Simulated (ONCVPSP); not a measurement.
# Transferability test, ONCV potential for lutetium (Lu)

* Element: lutetium
* Generator: ONCVPSP 4.0.1
* Type: optimised norm-conserving Vanderbilt (ONCV)
* Functional: PBE
* Relativity: scalar-relativistic
* Frozen core: [Kr] 4d10
* Valence charge: 25
* Reference configuration: 4f14 5s2 5p6 5d1 6s2
* Partial waves: 5s+6s: rc 1.75 bohr, ncon 4, nbas 7, qcut 8.8 1/bohr, 2 projectors; 5p: rc 2.30 bohr, ncon 4, nbas 7, qcut 6.2 1/bohr, 2 projectors, debl 1.4 Ha; 5d: rc 2.85 bohr, ncon 4, nbas 8, qcut 6.5 1/bohr, 3 projectors, debl 3.7 Ha; 4f: rc 1.10 bohr, ncon 4, nbas 8, qcut 13.9 1/bohr, 2 projectors, debl 3.4 Ha
* Local potential: polynomial inside 0.90 bohr (lpopt 5, dvloc0 6 Ha)
* Core correction: none

Energies are relative to the spin-unpolarised reference configuration 4f14 5s2 5p6 5d1 6s2; without spin polarisation the order of configurations can differ from experiment. Not all tests gave a result: 1 of 4 tests not solved or not reliable.

| valence configuration | charge | ΔE all-electron (eV) | error AE − PS (meV) |
| --- | --- | --- | --- |
| 4f14 5s2 5p6 5d1 6s1 | +1 | 7.366 | -1.7 |
| 4f14 5s2 5p6 5d1 6s0 | +2 | 20.645 | -5.6 |
| 4f14 5s1 5p6 5d1 6s2 | +1 | 67.066 | -35 |

Levels in the configuration 4f14 5s2 5p6 5d1 6s0:

| level | all-electron (eV) | pseudo (eV) |
| --- | --- | --- |
| 4f | -24.311 | -24.335 |
| 5s | -75.773 | -75.773 |
| 5p | -46.333 | -46.330 |
| 5d | -15.063 | -15.061 |

Note: ghosts flagged at negative energy: s at -83.6 eV; GHOST(+) flagged for p at 118.4 eV. A true bound ghost makes a file unfit for plane-wave use.

Timing: the ONCVPSP run behind this took 8.1 s (wall time) on one thread (processor not recorded).
